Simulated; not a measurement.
The numbers below are computed, except where a source is named.
Task: The hassium ion Hs+, [Rn] 5f14 6d5 7s2. Level of theory: non-relativistic Kohn-Sham, exchange-only LDA, spin-polarised, spherical densities, point nucleus (a radial shooting solver on a logarithmic mesh with Libxc functionals). Every spin shell is full or empty, so the densities are truly spherical. Functionals are evaluated on that one density, not self-consistently. Rank these orbital-free kinetic functionals by their error against the exact value of the orbitals, and give that value: Thomas-Fermi, von Weizsacker, TF + vW, TF + vW/9, TF + vW/5, LC94, Perdew 92, Thakkar, DePristo-Kress.

Result: Exact: 37535.1 hartree. From best to worst, with 100 (|E| - |E exact|)/|E exact| (equal figures are ties): LC94 +0.04, DePristo-Kress -0.20, Perdew 92 -0.62, TF + vW/9 -0.63, Thakkar -0.85, TF + vW/5 +2.22, Thomas-Fermi -4.18, TF + vW +27.79, von Weizsacker -68.03.

The calculation behind this took 0.37 s on one thread (processor not recorded).
